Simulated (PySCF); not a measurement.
Species: C5H4O2S.
Bonds: O1–C2, C2–C3 (aromatic), C3–C4 (aromatic), C4–C5 (aromatic), C5–C6, C6–S7 (double), C5–O8 (aromatic), C2–O8 (aromatic). Hydrogens: H9 on O1; H10 on C3; H11 on C4; H12 on C6.

Method: PySCF 2.14.0, PBE0-D3(BJ)/def2-SVP geometry optimisation, gas phase; density fitting, grid level 2; the optimiser is geomeTRIC in internal coordinates, started from a GFN2-xTB structure.

Step 0: E = -20154.2473 eV
```
atom  x, y, z in Å  |  force x, y, z in eV/Å
O1     -2.5149    0.6630   -0.2377    0.456  -0.085   0.020
C2     -1.3381    0.0572   -0.1222   -0.196   0.362  -0.063
C3     -1.0571   -1.2728    0.0911    0.011   0.343  -0.055
C4      0.3400   -1.3591    0.1281   -0.176   0.663  -0.110
C5      0.8368   -0.0805   -0.0642   -0.099  -0.373   0.058
C6      2.1505    0.4184   -0.1202    0.361  -0.364   0.063
S7      3.4888   -0.5059    0.0463    0.275  -0.060   0.015
O8     -0.2230    0.7860   -0.2178   -0.535  -0.067   0.005
H9     -2.3849    1.6101   -0.3837    0.052  -0.043   0.007
H10    -1.7732   -2.0590    0.2015   -0.481  -0.460   0.065
H11     0.9363   -2.2362    0.2750    0.443  -0.477   0.083
H12     2.2544    1.4863   -0.2851   -0.111   0.561  -0.090
```

Step 1: E = -20154.2879 eV
```
atom  x, y, z in Å  |  force x, y, z in eV/Å
O1     -2.4776    0.7050   -0.2460   -0.081  -0.054   0.014
C2     -1.3408    0.0491   -0.1199    0.068   0.132  -0.024
C3     -1.0879   -1.2883    0.0936   -0.053  -0.115   0.018
C4      0.3184   -1.3891    0.1328    0.148  -0.129   0.022
C5      0.8413   -0.1258   -0.0551   -0.022   0.110  -0.016
C6      2.1505    0.4163   -0.1195   -0.029   0.102  -0.016
S7      3.5560   -0.4068    0.0277   -0.018  -0.052   0.009
O8     -0.2202    0.7539   -0.2094    0.053   0.000  -0.005
H9     -2.2870    1.6419   -0.3901   -0.006  -0.019   0.004
H10    -1.8259   -2.0790    0.2051    0.005   0.066  -0.014
H11     0.9318   -2.2777    0.2801   -0.065   0.027  -0.002
H12     2.1568    1.5081   -0.2881   -0.003  -0.068   0.010
```

**Question.** Estimate the geometry and energy of step 2. (The exact step hangs on the optimiser's Hessian estimate; all steps are aligned on step 1, rigid shifts and turns removed.)

**Answer.** E = -20154.2860 eV, largest force 0.159 eV/Å
```
atom  x, y, z in Å  |  force x, y, z in eV/Å
O1     -2.4926    0.6790   -0.2394    0.056   0.103  -0.015
C2     -1.3347    0.0579   -0.1222   -0.103  -0.111   0.006
C3     -1.0757   -1.2791    0.0909    0.091  -0.031   0.015
C4      0.3319   -1.3754    0.1306   -0.089   0.080  -0.018
C5      0.8408   -0.1046   -0.0598    0.055   0.076  -0.014
C6      2.1550    0.4225   -0.1208   -0.062  -0.104   0.017
S7      3.5159   -0.4704    0.0409    0.144   0.068  -0.007
O8     -0.2213    0.7737   -0.2160   -0.056  -0.103   0.023
H9     -2.3323    1.6210   -0.3845   -0.026   0.015  -0.003
H10    -1.8138   -2.0678    0.2023   -0.024   0.019  -0.004
H11     0.9467   -2.2607    0.2795   -0.004   0.014  -0.002
H12     2.1955    1.5115   -0.2902    0.019  -0.025   0.003
```

The energy changes by +0.0020 eV. The first-order estimate −F·Δx gives -0.0105 eV and the mean of the old and new forces, exact on a quadratic surface, +0.0020 eV. The step makes an angle of 76° with the force vector and moves no atom by more than 0.076 Å. The energy falls at the start of this step and ends higher, so the step passed the lowest point of its straight line.

The cost below is that of the whole optimisation. Hardware: one thread of an Arm Neoverse V1, shared host. Cost: 45 s, 0.74 GiB resident at most.
